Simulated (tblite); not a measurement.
C5H5FP2.
Numbering: `[CH3:1][c:2]1[cH:3][p:4][c:5]([F:6])[cH:7][p:8]1` (hydrogens: H9, H10, H11 on C1; H12 on C3; H13 on C7)

Computed with GFN2-xTB (tblite), gas phase: L-BFGS steps from a force-field or distance-geometry start until the largest atomic force falls under 0.01 eV/Å.

Geometry at step 15:
```
atom  x, y, z in Å
C1     -2.1306    0.0614    0.5855
C2     -0.7239    0.1562    0.0851
C3     -0.3942   -0.4593   -1.0965
P4      1.1606   -0.8323   -1.7724
C5      2.1967   -0.1600   -0.5344
F6      3.5173   -0.4213   -0.7294
C7      1.9161    0.5894    0.5752
P8      0.3453    0.9794    1.1926
H9     -2.2038    0.5029    1.5740
H10    -2.8563    0.5242   -0.0703
H11    -2.3669   -0.9923    0.6561
H12    -1.2377   -0.8638   -1.6471
H13     2.7730    0.9162    1.1637
```

Question: Give the atomic forces at this geometry.

Answer: 
| atom | Fx (eV/Å) | Fy (eV/Å) | Fz (eV/Å) |
| --- | --- | --- | --- |
| C1 | -0.025 | -0.054 | -0.016 |
| C2 | 0.240 | 0.066 | 0.109 |
| C3 | -0.005 | -0.104 | 0.073 |
| P4 | 0.033 | 0.098 | 0.032 |
| C5 | 0.060 | -0.010 | -0.005 |
| F6 | 0.029 | -0.023 | -0.149 |
| C7 | 0.031 | -0.027 | -0.030 |
| P8 | 0.198 | 0.112 | 0.214 |
| H9 | -0.106 | 0.088 | 0.084 |
| H10 | -0.087 | 0.144 | -0.182 |
| H11 | -0.269 | -0.242 | 0.101 |
| H12 | 0.064 | -0.055 | -0.156 |
| H13 | -0.165 | 0.007 | -0.077 |

The largest, 0.38 eV/Å, acts on H11; the rms over all components is 0.116 eV/Å. The forces sum to zero within rounding, as they must for an isolated molecule in no field.

Question: Give the force on H11 in Eh/bohr and in nN.

Answer: 0.376 eV/Å ÷ 51.422 = 0.00731 Eh/bohr, and 0.376 eV/Å × 1.602 = 0.60 nN.

Question: How far is this geometry from the end of the optimisation?

Answer: 0.082 eV above it, and 0.169 Å rms away after alignment. The bonds farthest from their final lengths, with half the difference of the two atoms' forces along the bond (positive lengthens):

```tsv
bond	now (Å)	final (Å)	force along bond (eV/Å)
C1–C2	1.496	1.506	+0.11
C1–H11	1.082	1.090	+0.12
C1–H10	1.082	1.090	+0.11
C2–P8	1.746	1.751	+0.03
C7–H13	1.090	1.085	-0.08
P4–C5	1.749	1.744	-0.03
```

The angle farthest from its final value is C2–C1–H11, 106.8° against 110.3°.

The cost below is that of the whole relaxation. The run took 0.26 s wall on Arm Neoverse V2, one thread, shared host with 96 logical CPUs at a one-minute load of 41.
